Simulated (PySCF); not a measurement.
Species: C16H8O4 with the pieces (SMILES) O=C1C(=C2Oc3ccccc3C2=O)Oc2ccccc21, as the Z (cis) isomer with both C=O groups on the same side of the central C=C bond, charge 0, multiplicity 1, gas phase. Level: ωB97X-D3(BJ)/def2-SVP // PBE0-D3(BJ)/def2-SVP (PySCF).  1 Ha = 27.2114 eV.

```json
[
 {"state (all at the geometry of the parent)": "parent, N electrons", "total energy (Ha)": "-915.05214"},
 {"state (all at the geometry of the parent)": "N − 1 electrons", "total energy (Ha)": "-914.74362"},
 {"state (all at the geometry of the parent)": "N + 1 electrons", "total energy (Ha)": "-915.10249"}
]
```

The lowest singlet excitation (Tamm–Dancoff, same level and geometry) is 3.20 eV; the HOMO lies at -8.73 eV against the vacuum level. Excitations are Tamm–Dancoff values on a coarser integration grid. The basis has no diffuse functions, so Rydberg states are missing or too high.

Question: Work out the vertical ionisation energy, the vertical electron affinity and the fundamental gap. How much is the lowest singlet exciton bound, and how far is −ε(HOMO) from the ionisation energy?

Answer: IE = E(N − 1) − E(N) = 0.30852 Ha = 8.40 eV. EA = E(N) − E(N + 1) = 0.05035 Ha = 1.37 eV. Both are measured against an electron at rest far away. Fundamental gap IE − EA = 7.03 eV. The basis has no diffuse functions, which puts the anion too high, so the affinity is too small and the gap too large. Exciton binding = fundamental gap − S1 = 7.03 − 3.20 = 3.83 eV for the lone molecule; screening in a film lowers it. IE − (−ε(HOMO)) = 8.40 − 8.73 = -0.33 eV, which is zero for the exact functional.
